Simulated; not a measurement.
Species: Tb III. Configuration: [Xe] 4f9 (the NIST ground configuration). Method: scalar-relativistic Kohn-Sham, BLYP, spin-unpolarised, spherical densities, finite nucleus; Fermi nuclear charge, rms radius 5.06 fm; computed with a radial shooting solver on a logarithmic mesh with Libxc functionals.

Unscreened Slater integrals over Kohn-Sham orbitals (eV).

| integral | value |
|---|---|
| F0(4f,4f) | 28.805 |
| F2(4f,4f) | 13.237 |
| F4(4f,4f) | 8.2209 |
| F6(4f,4f) | 5.8914 |
| F0(4f,5p) | 18.638 |
| F2(4f,5p) | 6.5074 |
| G2(4f,5p) | 3.6614 |
| G4(4f,5p) | 2.7522 |
| F0(4f,5s) | 21.115 |
| G3(4f,5s) | 4.2044 |
| F0(4f,4d) | 33.131 |
| F2(4f,4d) | 15.510 |
| F4(4f,4d) | 9.8249 |
| G1(4f,4d) | 18.183 |
| G3(4f,4d) | 11.358 |
| G5(4f,4d) | 8.0136 |
| F0(5p,5p) | 15.686 |
| F2(5p,5p) | 8.4168 |
| F0(5p,5s) | 16.885 |
| G1(5p,5s) | 11.212 |
| F0(5p,4d) | 19.766 |
| F2(5p,4d) | 5.3298 |
| G1(5p,4d) | 1.4533 |
| G3(5p,4d) | 1.4123 |
| F0(5s,5s) | 18.482 |
| F0(5s,4d) | 22.730 |
| G2(5s,4d) | 2.3425 |
| F0(4d,4d) | 39.286 |
| F2(4d,4d) | 19.950 |
| F4(4d,4d) | 13.338 |

Derived for the open shells (J is the average intra-shell exchange parameter used in DFT+U). 4f: F4/F2 = 0.621, F6/F2 = 0.445, J = (286 F2 + 195 F4 + 250 F6)/6435 = 1.066 eV.

Cost: the run behind this needed 0.11 s on one thread (processor not recorded).
